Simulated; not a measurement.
Results of a calculation; reference values are marked as such.
All-electron atom: Og in [Rn] 5f14 6d10 7s2 7p6 (a chosen configuration; the ground configuration is not known). Code: a radial shooting solver on a logarithmic mesh with Libxc functionals. Model: Dirac Kohn-Sham, PBE, spin-unpolarised, spherical densities, finite nucleus; Fermi nuclear charge, rms radius 6.14 fm (estimated from 0.836 A^(1/3) + 0.57 fm).

Spin-orbit splittings of the eigenvalues, e(l+1/2) - e(l-1/2), with zeta = 2 splitting/(2l+1) and mean radii in bohr:

shell  occ.  splitting (eV)  zeta (eV)  <r> j=l-1/2  <r> j=l+1/2
2p        6           14770       9850      0.02738      0.04195
3p        6            3606       2404      0.08867       0.1147
3d       10               ?          ?      0.09740       0.1042
4p        6            1046      697.3       0.2025       0.2492
4d       10           157.8      63.13       0.2400       0.2518
4f       14           47.23      13.49       0.2306       0.2361
5p        6           311.2      207.5       0.4112       0.4998
5d       10           42.11      16.84       0.5221       0.5467
5f       14           9.791      2.797       0.6061       0.6202
6p        6           74.39      49.59       0.8451        1.056
6d       10           6.948      2.779        1.262        1.344
7p        6           9.137      6.091        2.090        2.976

Estimate the 3d splitting.

Answer. 569.7 eV (zeta = 227.9 eV).

The calculation behind this needed 0.19 s (wall time) on one thread (processor not recorded).
